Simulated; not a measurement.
Consider the substitution at a C–N bond: `OCNBF` + `NC=C=O` → `O=C=CNCO` + `NBF`.

Isolated molecules relaxed with PBE0-D4/def2-TZVP; ΔE leaves out vibrations. CCSD(T)/CBS adds triple-zeta CCSD(T) − MP2 to the extrapolated MP2 energy (def2 sets, frozen cores). This one scheme is used for every species. DFT in def2-TZVPP. Each species was taken in one conformer, which may not be the lowest.

| level | ΔE (kJ/mol) | difference from CCSD(T)/CBS |
| --- | --- | --- |
| PBE-D4 | 1.4 | 0.7 |
| ωB97M-V | 1.6 | 0.9 |
| PBE | 2.2 | 1.5 |
| HF/def2-TZVPP | 2.6 | 1.9 |
| SCS-MP2/def2-TZVPP | 0.9 | 0.2 |
| HF/def2-QZVPP | 2.3 | 1.6 |
| MP2/def2-QZVPP | -0.5 | -1.2 |
| HF/CBS(def2) | 2.3 | 1.6 |
| MP2/CBS(def2) | -0.5 | -1.2 |
| CCSD/CBS(def2) | 1.4 | 0.7 |
| CCSD(T)/CBS | 0.7 | 0 |

Largest T1 diagnostic among the species: 0.015.

CCSD(T)/CBS has its own doubt, a few kJ/mol and more with outer-core shells, so smaller differences from it don't rank the levels.

Wall-clock time of a run on species here: CCSD(T)/def2-QZVPP single point, 2.8 min. It ran on 2 threads (processor not recorded). Development build of the program.
